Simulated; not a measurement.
Isolated molecules relaxed with PBE0-D4/def2-TZVP; ΔE leaves out vibrations. CCSD(T)/CBS is the MP2 limit (def2-TZVPP, def2-QZVPP) plus CCSD(T) − MP2 in def2-TZVPP, frozen cores. DFT in def2-TZVPP. HSE06 is defined as in plane-wave codes. One conformer a species, not always the lowest.

`BB1CN1` → `NB1BC1`  (isomerisation)

`BB1CN1`:

Z-matrix (Å, degrees):
```
C
B 1 1.590
N 1 1.443 2 52.8
H 1 1.088 2 121.4 3 101.4
H 1 1.090 2 118.9 3 -105.3
B 2 1.632 1 146.8 3 176.0
H 3 1.003 1 134.0 2 -154.0
H 6 1.198 2 121.0 1 -76.7
H 6 1.197 2 122.0 1 98.7
```

`NB1BC1`:

Cartesian coordinates in Å:
```
N -0.037 1.472 0.765
B -0.150 0.130 0.465
B -0.226 -1.417 0.330
C 0.262 -0.733 -0.909
H 0.012 1.797 1.716
H -0.037 2.208 0.080
H -0.874 -2.404 0.433
H 1.079 -0.006 -0.971
H -0.029 -1.046 -1.910
```

| level | ΔE (eV) |
| --- | --- |
| PBE0-D4 | -0.77 |
| HSE06 | -0.76 |

(1) What does CCSD(T)/CBS give? (Estimate.)

(2) What do rigid-rotor, harmonic-oscillator terms from PBE0-D4/def2-TZVP frequencies (298.15 K, 1 bar) make of the CCSD(T)/CBS value? (Estimate.)

Largest T1 diagnostic among the species: 0.015.

Answers

(1) Computed: -0.78 eV. The listed levels differ from it by 0.01, 0.02 eV.

(2) Computed: ΔZPE = +0.05 eV, ΔH = -0.73 eV, ΔS = -9 J/(mol·K), ΔG = -0.71 eV.

Leaving LDA and LC-ωPBE aside and taking each functional with its dispersion term where it has one, the values, not all of them listed here, spread over 0.15 eV, from r2SCAN-D4 to BHLYP-D4. LDA lies −0.15 eV from PBE without D4. In def2-TZVPP, CCSD(T) changes the Hartree–Fock value by −0.28 eV (the triples alone add −0.05 eV) and MP2 changes it by −0.34 eV. From BLYP to BHLYP (50 % exact exchange), in def2-TZVPP and without D4, ΔE moves by +0.04 eV.

CCSD(T)/CBS has its own doubt, a few kJ/mol and more with outer-core shells, so smaller differences from it don't rank the levels.

Wall times of runs on species here (9 atoms): LC-wPBE/def2-TZVPP single point (2 runs), 2.3 to 2.5 s each; BHLYP-D4/def2-TZVPP single point (2 runs), 2.3 to 2.6 s each; r2SCAN-D4/def2-TZVPP single point (2 runs), 3.9 to 4.5 s each; MP2/def2-QZVPP single point (2 runs), 16 to 22 s each; CCSD(T)/def2-TZVPP single point (2 runs), 44 to 53 s each; PBE0-D4/def2-TZVP vibrational analysis (2 runs), 94 s each. They ran on 2 threads of Arm Neoverse V1. The hosts were shared with other jobs. The program was a development build.
